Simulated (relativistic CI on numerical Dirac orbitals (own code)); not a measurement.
Computed by Dirac-Coulomb-Breit CI, separate exchange-only KLI orbitals for each configuration, model QED (radiative potential, 1s self-energy scaled to tabulated hydrogen-like ionisation energies), unscaled Slater integrals (own radial code, finite nucleus).

CI space (outside the closed core [Ne]): 3s²3p⁶3d⁵, 3s²3p⁵3d⁶, 3s²3p⁴3d⁷, 3s3p⁶3d⁶, 3p⁶3d⁷, 3s3p⁵3d⁷, 3s²3p⁶3d⁴4s, 3s²3p⁶3d⁴4p, 3s²3p⁴3d⁶4s, 3s²3p⁶3d⁴4d, 3s²3p⁴3d⁶4p, 3s²3p⁵3d⁵4s, 3s²3p⁶3d⁴4f, 3s3p⁵3d⁶4s, 3s²3p⁵3d⁵4p, 3s3p⁵3d⁶4p, 3s²3p⁶3d³4s², 3s3p⁶3d⁵4s, 3s²3p⁶3d³4s4p, 3p⁶3d⁶4p. Levels of other configurations are missing.

At this charge energies of transitions that change n are usually good to better than 1 %, and those within a shell (Δn = 0) to a few per cent.

Outline of the computed level scheme of Rn LXIV. Lowest level of each configuration: 3s²3p⁶3d⁵ ²D5/2 at 0.000 eV; 3s²3p⁵3d⁶ ⁴G°11/2 at 518.188 eV.

Some strong electric-dipole decays among the lowest 45 levels: 3s²3p⁵3d⁶ ²D°5/2 → 3s²3p⁶3d⁵ ²D5/2 (3.4e+12 s⁻¹); 3s²3p⁵3d⁶ ²P°3/2 → 3s²3p⁶3d⁵ ²D5/2 (3.0e+12 s⁻¹); 3s²3p⁵3d⁶ ⁴D°7/2 → 3s²3p⁶3d⁵ ²D5/2 (1.0e+12 s⁻¹); 3s²3p⁵3d⁶ ⁴D°7/2 → 3s²3p⁶3d⁵ ²D5/2 (2.5e+11 s⁻¹); 3s²3p⁵3d⁶ ²P°1/2 → 3s²3p⁶3d⁵ ⁴D3/2 (2.4e+10 s⁻¹); 3s²3p⁵3d⁶ ²P°3/2 → 3s²3p⁶3d⁵ ²D5/2 (2.2e+10 s⁻¹); 3s²3p⁵3d⁶ ⁴G°11/2 → 3s²3p⁶3d⁵ ²H11/2 (1.9e+10 s⁻¹); 3s²3p⁵3d⁶ ⁴D°7/2 → 3s²3p⁶3d⁵ ²G9/2 (1.8e+10 s⁻¹).

LS names give the leading component of a level, which can be under half, so a name can repeat, a term be missing and a line seem to break the LS rules.

Timing: the run behind this needed 17 s of wall time on one thread (processor not recorded).
